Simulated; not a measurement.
Calculated with an electronic-structure code (gas phase, PBE0-D4/def2-TZVP geometries, no zero-point term in ΔE). CCSD(T)/CBS is the MP2 limit (def2-TZVPP, def2-QZVPP) plus CCSD(T) − MP2 in def2-TZVPP, frozen cores. This one scheme is used for every species. DFT in def2-TZVPP. One conformer a species, not always the lowest.

Consider the silylene formation by 1,1-elimination: `N=C(S)[SiH2]O` → `N=CS` + `O[SiH]`.

Task: Is it downhill or uphill in electronic energy at CCSD(T)/CBS, and by how much? (An estimate is asked.)

Result: Computed: Uphill: ΔE = +193.4 kJ/mol.

Task: What do these levels give: r2SCAN-D4, HF/def2-TZVPP, CCSD/def2-TZVPP, CCSD(T)/def2-TZVPP, MP2/def2-QZVPP, HF/CBS(def2)? (An estimate is asked.)

Result: The calculation gave: r2SCAN-D4 209.4, HF/def2-TZVPP 174.1, CCSD/def2-TZVPP 182.4, CCSD(T)/def2-TZVPP 186.7, MP2/def2-QZVPP 207.7, HF/CBS(def2) 174.0 kJ/mol.

Largest T1 diagnostic among the species: 0.016.

In def2-TZVPP, CCSD(T) changes the Hartree–Fock value by +12.5 kJ/mol (the triples alone add +4.3 kJ/mol) and MP2 changes it by +29.7 kJ/mol. From PBE to PBE0 (25 % exact exchange), in def2-TZVPP and without D4, ΔE moves by +12.4 kJ/mol. The D4 term adds +17.9 kJ/mol with B3LYP and +9.7 kJ/mol with PBE0; it sums over pairs of atoms, weighted by their polarisabilities, and B3LYP, whose exchange is more repulsive, gets the larger term.

B3LYP here is the variant with VWN-RPA as its local correlation; programs differ in this.

Wall times of runs on species here (4 to 10 atoms): PBE0-D4/def2-TZVPP single point (3 runs), 0.3 to 3.3 s each on 2 to 4 threads; PBE0-D4/def2-TZVP vibrational analysis, 6 s on 4 threads; CCSD(T)/def2-TZVPP single point (3 runs), 1 s to 2.4 min each on 2 to 4 threads; MP2/def2-QZVPP single point, 23 s on 4 threads. They ran on various AMD EPYC and Arm Neoverse processors. The hosts were shared with other jobs. The program was a development build.
